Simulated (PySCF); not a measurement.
Geometries of 3 isomers of C3H5F3O, from PBE0-D3(BJ)/def2-SVP geometry optimisation, gas phase in PySCF 2.14.0. One conformer each, no zero-point energy, no frequencies.

Task: Which is lowest in electronic energy at this level?
A.
```xyz
12
angstrom
C      1.759   -0.581    0.347
O      0.741    0.334    0.022
C     -0.487   -0.214   -0.131
F     -0.562   -0.971   -1.277
C     -1.523    0.894   -0.243
F     -1.645    1.504    0.952
F     -1.145    1.801   -1.154
H      1.903   -1.323   -0.455
H      1.533   -1.111    1.290
H      2.684   -0.006    0.474
H     -0.758   -0.884    0.712
H     -2.502    0.475   -0.538
```
B.
```xyz
12
angstrom
O      0.586   -1.570    1.693
C      0.762   -0.639    0.666
C     -0.563   -0.062    0.181
C     -0.413    0.931   -0.938
F     -1.600    1.378   -1.356
F      0.306    1.997   -0.560
F      0.209    0.391   -1.994
H      0.264   -1.106    2.472
H      1.440    0.187    0.956
H      1.249   -1.170   -0.166
H     -1.219   -0.872   -0.168
H     -1.085    0.454    1.003
```
C.
```xyz
12
angstrom
C      1.348   -0.005   -0.400
C     -0.120    0.342   -0.311
O     -0.252    1.578    0.324
C     -0.904   -0.717    0.454
F     -0.940   -1.871   -0.217
F     -2.173   -0.307    0.625
F     -0.400   -0.960    1.661
H      1.494   -0.981   -0.881
H      1.867    0.765   -0.987
H      1.784   -0.029    0.608
H     -0.566    0.347   -1.327
H     -1.189    1.799    0.367
```

Result: C. That is `[C@H](C(F)(F)F)(O)C` (CF3CH(OH)CH3), 3.1 kcal/mol below the next.

```csv
SMILES,atoms numbered as above,E (Eh),relative (kcal/mol),relative (kJ/mol),dipole (D)
C[C@H](O)C(F)(F)F,[CH3:1][C@H:2]([OH:3])[C:4]([F:5])([F:6])[F:7],-491.23160,0.0,0.0,1.51
OCCC(F)(F)F,[OH:1][CH2:2][CH2:3][C:4]([F:5])([F:6])[F:7],-491.22666,3.1,13.0,1.91
CO[C@H](F)C(F)F,[CH3:1][O:2][C@H:3]([F:4])[CH:5]([F:6])[F:7],-491.19438,23.4,97.7,2.50
```

As drawn, the lowest has an O–H bond, which the highest lacks.

Time and hardware: 3 timed runs behind this (PBE0-D3(BJ)/def2-SVP geometry optimisation; inputs of 12 atoms) needed 35 to 56 s of wall time each, on one thread of Arm Neoverse V2 (where recorded). Some hosts were shared with other jobs, which can slow a run.
